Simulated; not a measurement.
## Nudged elastic band run: BFH2Se

Input:

```yaml
crystal:
  periodic: [false, false, false]
  atoms:
    - { symbol: F, position_ang: [-0.289851, -1.63645, 0.837341] }
    - { symbol: B, position_ang: [-0.274576, -0.533142, 0.090033] }
    - { symbol: Se, position_ang: [1.104545, 0.792059, 0.443186] }
    - { symbol: H, position_ang: [-1.111728, -0.387251, -0.778602] }
    - { symbol: H, position_ang: [0.621511, 1.691184, -0.633358] }
basis:
  gaussian: { orbitals: def2-SVP }
hamiltonian:
  xc: pbe
  dispersion: d4
neb:
  order_check: false
  images: 7
  f_tol: 0.03
  max_iterations: 60
  initial_path: linear
  final_atoms:
    - { symbol: F, position_ang: [0.04133431, -1.23401611, 0.85601804] }
    - { symbol: B, position_ang: [-0.43104647, -0.44808145, -0.11141345] }
    - { symbol: Se, position_ang: [0.39145268, 1.25762642, -0.53475763] }
    - { symbol: H, position_ang: [-1.40255166, -0.79671257, -0.75398781] }
    - { symbol: H, position_ang: [1.45071214, 1.14758371, 0.50274085] }
```

Command:

```bash
$ dft run input.yaml --threads 1 --pin off --max-ram 2048MiB --backend cpu --events-out ev --progress --plain --runs-dir out
```

Output, in part (warnings, iteration lines, the closing report on the highest movable image, with atoms numbered from 0):

```
NEB end point (image 0): max|allowed force component| = 8.884e-3 eV/Å (the criterion of neb.relax_end_points is 1.000e-2)
NEB end point (image 8): max|allowed force component| = 1.335e-2 eV/Å (the criterion of neb.relax_end_points is 1.000e-2)
NEB iter   1: max|band force component| = 1.517e0 eV/Å  barrier→ = 0.7319 eV  barrier← = 0.7442 eV  Δτ_max = 0.1154 Å  (216 SCF iters)
NEB iter   2: max|band force component| = 9.149e-1 eV/Å  barrier→ = 0.6000 eV  barrier← = 0.6123 eV  Δτ_max = 0.0655 Å  (195 SCF iters)
NEB iter   3: max|band force component| = 2.997e-1 eV/Å  barrier→ = 0.5684 eV  barrier← = 0.5807 eV  CI = image 4  Δτ_max = 0.0340 Å  (176 SCF iters)
NEB iter   4: max|band force component| = 2.107e-1 eV/Å  barrier→ = 0.5664 eV  barrier← = 0.5787 eV  CI = image 4  Δτ_max = 0.0297 Å  (175 SCF iters)
NEB iter   5: max|band force component| = 1.593e-1 eV/Å  barrier→ = 0.5658 eV  barrier← = 0.5781 eV  CI = image 4  Δτ_max = 0.0142 Å  (180 SCF iters)
NEB iter   6: max|band force component| = 6.195e-2 eV/Å  barrier→ = 0.5651 eV  barrier← = 0.5774 eV  CI = image 4  Δτ_max = 0.0044 Å  (175 SCF iters)
NEB iter   7: max|band force component| = 4.263e-2 eV/Å  barrier→ = 0.5650 eV  barrier← = 0.5773 eV  CI = image 4  Δτ_max = 0.0011 Å  (144 SCF iters)
NEB iter   8: max|band force component| = 2.310e-2 eV/Å  barrier→ = 0.5650 eV  barrier← = 0.5773 eV  CI = image 4  Δτ_max = 0.0000 Å  (303 SCF iters)
Total energy: -68752.57468999 eV, -2526.6105176882 hartree
Atom 0 at     0.198958    -1.650037     0.166987 Å, force    -0.003601     0.002997    -0.000586 eV/Å
Atom 1 at    -0.378904    -0.460415     0.119762 Å, force    -0.000356    -0.005875    -0.000749 eV/Å
Atom 2 at     0.663093     1.166064     0.666447 Å, force     0.002767     0.003681    -0.003294 eV/Å
Atom 3 at    -1.538985    -0.412471    -0.245685 Å, force     0.002319    -0.000965     0.000614 eV/Å
Atom 4 at     1.105739     1.283259    -0.748912 Å, force    -0.001129     0.000162     0.004014 eV/Å
Dipole moment:    -0.062799    -0.005055    -0.154237 e Å
```

It converged. Another band between the same ends (7 images) ends at a top of the same energy, where a vibrational analysis finds 1 clearly imaginary mode.

Final band:

```json
{"image": "0", "path coordinate (Å)": "0.00", "energy (eV)": "0.00"}
{"image": "1", "path coordinate (Å)": "0.35", "energy (eV)": "0.08"}
{"image": "2", "path coordinate (Å)": "0.70", "energy (eV)": "0.27"}
{"image": "3", "path coordinate (Å)": "1.05", "energy (eV)": "0.47"}
{"image": "4", "path coordinate (Å)": "1.40", "energy (eV)": "0.57"}
{"image": "5", "path coordinate (Å)": "1.74", "energy (eV)": "0.48"}
{"image": "6", "path coordinate (Å)": "2.08", "energy (eV)": "0.27"}
{"image": "7", "path coordinate (Å)": "2.42", "energy (eV)": "0.07"}
{"image": "8", "path coordinate (Å)": "2.76", "energy (eV)": "-0.01"}
```

The run took 40 s on 1 thread of Intel(R) Xeon(R) 6975P-C (Granite Rapids), on a shared host, peak memory 0.13 GiB.
